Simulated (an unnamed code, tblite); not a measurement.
Cost and result up the ladder for MgMe(vinyl) (C3H6Mg) (10 atoms). The state is a singlet with charge 0. Geometry: PBE-D4/def2-SVP.

```
atom   x (Å)   y (Å)   z (Å)
 Mg1  -0.450  -0.317  -0.095
  C2  -1.726  -0.862  -1.678
  H3  -1.163  -1.273  -2.544
  H4  -2.314   0.001  -2.058
  H5  -2.457  -1.640  -1.369
  C6   0.833   0.236   1.472
  C7   1.878   1.081   1.305
  H8   0.712  -0.142   2.510
  H9   2.130   1.540   0.328
 H10   2.559   1.377   2.130
```

The unnamed code on 4 threads of Arm Neoverse V1 on a shared host; xTB runs through tblite. Times are rough, summed over both states, and most runs start from the orbitals of an earlier one. PBE0-D4/def2-TZVP serves as the yardstick here, not as an exact answer. The other state is a doublet.

The xTB rows come from tblite.

Raw xTB energies of ions are shifted by several eV.

```csv
level,functions,wall time,vertical IE (eV),difference from PBE0-D4/def2-TZVP (eV)
GFN1-xTB,28,-,13.43,4.90
GFN2-xTB,27,-,11.75,3.22
PBE-D4/def2-TZVP,161,3.1 s,8.27,-0.25
PBE0-D4/def2-TZVP (with forces),161,4.5 s,8.53,0.00
r2SCAN-D4/def2-TZVP,161,6.7 s,8.32,-0.20
```
